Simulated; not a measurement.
A set of 12 reactions (isomerisation), with CCSD(T)/CBS values in kJ/mol:

```csv
reaction,ΔE
`C1=NCC1` → `CC1=CN1`,168.1
`C#CC[SiH](F)Cl` → `FC(Cl)=C=C[SiH3]`,409.6
`CN1[SiH2]C1F` → `C[Si]1(F)CN1`,-285.8
`CO[SiH2]CF` → `C[SiH2]C(O)F`,43.8
`N/C=C/[SiH3]` → `N=CC[SiH3]`,6.9
`F[C@H]1C[C@@H](F)C1` → `C/C(F)=C/CF`,-12.5
`OC1(F)[SiH2]S1` → `O[Si@H]1S[C@H]1F`,-160.8
`C/C=C(\C)CC` → `C=CCCCC`,15.5
`CC1=C(O)N1` → `NC1CC1=O`,-131.0
`NCC([SiH3])S` → `CC(S)N[SiH3]`,-59.6
`C1=NCC1` → `C=C=NC`,-0.4
`O[SiH](O)S[SiH2]`• → `O[SiH]S[SiH2]O`•,16.8
```

Calculated with an electronic-structure code (gas phase, PBE0-D4/def2-TZVP geometries, no zero-point term in ΔE). CCSD(T)/CBS adds triple-zeta CCSD(T) − MP2 to the extrapolated MP2 energy (def2 sets, frozen cores). Double bonds are as drawn, so ΔE can hold a change between cis and trans. Functionals use def2-TZVPP. Open shells (•) are unrestricted, without spin–orbit coupling. One conformer a species, not always the lowest.

Question: Give the mean, mean absolute and largest difference (level minus CCSD(T)/CBS, kJ/mol) for: PBE-D4, r2SCAN-D4, ωB97X-V, ωB97M-V, B2PLYP, PBE, r2SCAN, MP2/def2-TZVPP, SCS-MP2/def2-TZVPP, CCSD(T)/def2-TZVPP, HF/def2-QZVPP, MP2/def2-QZVPP, SCS-MP2/def2-QZVPP, CCSD/CBS(def2). (Estimate.)

Answer: Computed: 
```json
{"level": "PBE-D4", "mean": "-3.2", "mean absolute": "14.4", "largest": "-59.9"}
{"level": "r2SCAN-D4", "mean": "-4.0", "mean absolute": "9.1", "largest": "-31.4"}
{"level": "ωB97X-V", "mean": "0.8", "mean absolute": "7.1", "largest": "-22.4"}
{"level": "ωB97M-V", "mean": "-0.5", "mean absolute": "4.6", "largest": "-14.6"}
{"level": "B2PLYP", "mean": "-3.0", "mean absolute": "6.5", "largest": "-20.9"}
{"level": "PBE", "mean": "-3.5", "mean absolute": "14.7", "largest": "-61.8"}
{"level": "r2SCAN", "mean": "-4.1", "mean absolute": "9.2", "largest": "-31.7"}
{"level": "MP2/def2-TZVPP", "mean": "1.2", "mean absolute": "3.1", "largest": "16.1"}
{"level": "SCS-MP2/def2-TZVPP", "mean": "0.8", "mean absolute": "2.9", "largest": "6.5"}
{"level": "CCSD(T)/def2-TZVPP", "mean": "-0.3", "mean absolute": "3.1", "largest": "-11.2"}
{"level": "HF/def2-QZVPP", "mean": "-0.8", "mean absolute": "11.5", "largest": "-21.8"}
{"level": "MP2/def2-QZVPP", "mean": "1.4", "mean absolute": "4.7", "largest": "23.3"}
{"level": "SCS-MP2/def2-QZVPP", "mean": "0.9", "mean absolute": "3.0", "largest": "13.7"}
{"level": "CCSD/CBS(def2)", "mean": "0.5", "mean absolute": "2.3", "largest": "7.4"}
```

The largest T1 diagnostic in the set is 0.014, for `O[SiH]S[SiH2]O`• (customary mark 0.045).

CCSD(T)/CBS is a level of theory with its own doubt, and the functionals carry their triple-zeta basis error, so these figures describe this set and don't rank the functionals.

Wall-clock times of runs on species here (8 to 18 atoms): PBE-D4/def2-TZVPP single point (23 runs), 1 to 12 s each on 2 to 4 threads, plus one NVIDIA H100 GPU for 2 of the runs; wB97X-V/def2-TZVPP single point (23 runs), 2.8 to 29 s each on 2 to 4 threads, plus one NVIDIA H100 GPU for 2 of the runs; MP2/def2-QZVPP single point (23 runs), 5.5 to 48 s each on 2 to 4 threads, plus one NVIDIA H100 GPU for 4 of the runs; PBE0-D4/def2-TZVP vibrational analysis (11 runs), 64 s to 4.6 min each on 2 to 4 threads. They ran on various AMD EPYC, Arm Neoverse and Intel Xeon processors. The hosts and some GPUs were shared, so the times are rough. The program was a development build.
